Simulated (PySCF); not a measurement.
Pu⁸⁹⁺: ionisation energy

Pu⁸⁹⁺ [He] 2s2 2p1 [2p1/2^1, M_J = 1/2] → Pu⁹⁰⁺ [He] 2s2, as a difference of total energies. Calculation: PySCF 2.14, in an even-tempered Gaussian basis (16 s from 92 bohr⁻², ratio 2.4; 13 p from 120 bohr⁻², ratio 2.4; 5 d from 380 bohr⁻², ratio 2.6; 4 f from 570 bohr⁻², ratio 2.6); the two-component X2C-1e Hamiltonian. Correlated levels: nothing frozen; the 20 highest virtual spinors dropped. "Screened" scales the spin-orbit matrix elements by Boettger's factors to mimic the two-electron term; Breit and QED terms are absent.

```
                    method  ionisation energy (eV)
           GHF (spin-free)                 30027.1
          GMP2 (spin-free)                 30027.4
 GHF (screened spin-orbit)                 33430.5
GMP2 (screened spin-orbit)                 33427.4
```

How much does correlation contribute at GMP2 (screened spin-orbit)?

33427.4 − (33430.5) = -3.1 eV, measured against GHF (screened spin-orbit).

For this ion Breit and QED terms and the two-electron picture change, all absent here, outweigh the correlation shift from GHF to GMP2.

The spin-free rows lack the spin-orbit shift.

For comparison: 33400 ± 300 eV (theoretical estimate listed by NIST; NIST Atomic Spectra Database, ionization energies).
